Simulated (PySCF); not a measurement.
# Assignment exercise: C5H11Cl3Zr

Geometry:
| atom | x (Å) | y (Å) | z (Å) |
| --- | --- | --- | --- |
| Zr1 | 1.438 | -0.162 | -2.278 |
| C2 | 1.039 | 0.004 | -0.153 |
| C3 | -0.324 | 0.041 | 0.561 |
| C4 | -0.084 | 0.032 | 2.076 |
| C5 | -1.082 | 1.316 | 0.183 |
| C6 | -1.159 | -1.184 | 0.179 |
| H7 | 1.642 | -0.857 | 0.214 |
| H8 | 1.636 | 0.906 | 0.109 |
| H9 | 0.456 | -0.876 | 2.387 |
| H10 | -1.038 | 0.064 | 2.627 |
| H11 | 0.515 | 0.903 | 2.386 |
| H12 | -0.496 | 2.216 | 0.425 |
| H13 | -1.316 | 1.348 | -0.892 |
| H14 | -2.034 | 1.377 | 0.735 |
| H15 | -1.407 | -1.192 | -0.895 |
| H16 | -0.627 | -2.121 | 0.406 |
| H17 | -2.110 | -1.193 | 0.736 |
| Cl18 | 3.763 | 0.053 | -2.424 |
| Cl19 | 0.345 | 1.610 | -3.332 |
| Cl20 | 0.703 | -2.273 | -2.952 |

PySCF calculation with coordinates at the PBE0-D3(BJ)/def2-SVP level and σ from GIAO-B3LYP/pcSseg-1 (def2-TZVP on Zr); one conformer, scalar relativity only through the core potential, fast rotation and ring inversion assumed for equivalent nuclei, isolated molecule.

Shifts are taken against calculated references (same method and geometry level): 13C, 1H against TMS.

Q: Assign these signals to the numbered atoms. 13C{1H} NMR (computed): δ 106.9, 39.2, 35.8.

A: 
106.9 → C2, carbon bonded to C, Zr, 2 H
39.2 → C3, carbon bonded to 4 C
35.8 → C4/C5/C6, carbon bonded to C, 3 H

Q: Assign these signals to the numbered atoms. 1H NMR (500 MHz, computed): δ 2.24 (s, 2H), 1.13 (s, 9H).

A: 
2.24 → H7/H8, hydrogen on a carbon bonded to C, Zr
1.13 → H9/H10/H11/H12/H13/H14/H15/H16/H17, hydrogen on a carbon bonded to C

Zr is described by an effective core potential, so it has no shielding of its own here; spin–orbit effects on the atoms bonded to it, which can be large, are absent, and the values of these neighbours are rough. Shifts are as computed, not scaled to solution data. Of 1211 compounds with measured shifts, 218 miss one by over three times the rms of a fit or turn the order of signals round; such compounds aren't used in these exercises. The averaged Cl atoms aren't alike in the static structure (σ from 355 to 370 ppm); the average presumes fast exchange among these sites. Multiplicities follow the n + 1 count of equivalent neighbours, as no J values were calculated; m marks all less simple cases, F and P coupling included.

Timing: the B3LYP/pcSseg-1 Zr:def2-TZVP NMR shielding run behind this (20 atoms in its input) took 88 s of wall time on one thread of Arm Neoverse V1, with a peak memory of 1.4 GiB. The host was shared, so the time is rough.
